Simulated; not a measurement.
Results of a calculation; reference values are marked as such.
Effect of the nuclear size on the francium ion Fr+, [Rn]. Level of theory: Dirac Kohn-Sham, exchange-only LDA, spin-unpolarised, spherical densities, finite nucleus; Fermi nuclear charge, rms radius 5.6951 fm (a radial shooting solver on a logarithmic mesh with Libxc functionals). The rms radius is varied about that value; shifts are against it.

rms radius (fm)  total energy shift (eV)  density at nucleus (e/bohr^3)  1s1/2 shift (meV)  2s1/2 shift (meV)  5p1/2 shift (meV)  6s1/2 shift (meV)  6p1/2 shift (meV)  6p3/2 shift (meV)  7s1/2 (empty) shift (meV)
5.0914                             -44.2                      4.302e+06             -17400              -2780             -0.310              -6.35              0.168              0.514                     -0.796
5.3534                             -25.3                      4.196e+06              -9960              -1590             -0.179              -3.64              0.096              0.295                     -0.456
5.6951                                 0                      4.069e+06              0.000              0.000              0.000              0.000              0.000              0.000                      0.000
6.1735                              36.8                      3.909e+06              14500               2310              0.265               5.28             -0.139             -0.428                      0.662
6.7031                              79.2                      3.752e+06              31200               4970              0.580               11.4             -0.298             -0.922                       1.43

Slopes of the eigenvalues against <r^2> in GHz/fm^2, as finite differences over the two radii next to the reference (eigenvalue slopes, not the field-shift constants of lines): 1s1/2 625000, 2s1/2 99800, 5p1/2 11.4, 6s1/2 228, 6p1/2 -6.01, 6p3/2 -18.5, 7s1/2 (empty) 28.6.

Cost: 5 timed runs behind this took 0.14 to 0.15 s of wall time each (median 0.14 s), on one thread (processor not recorded).
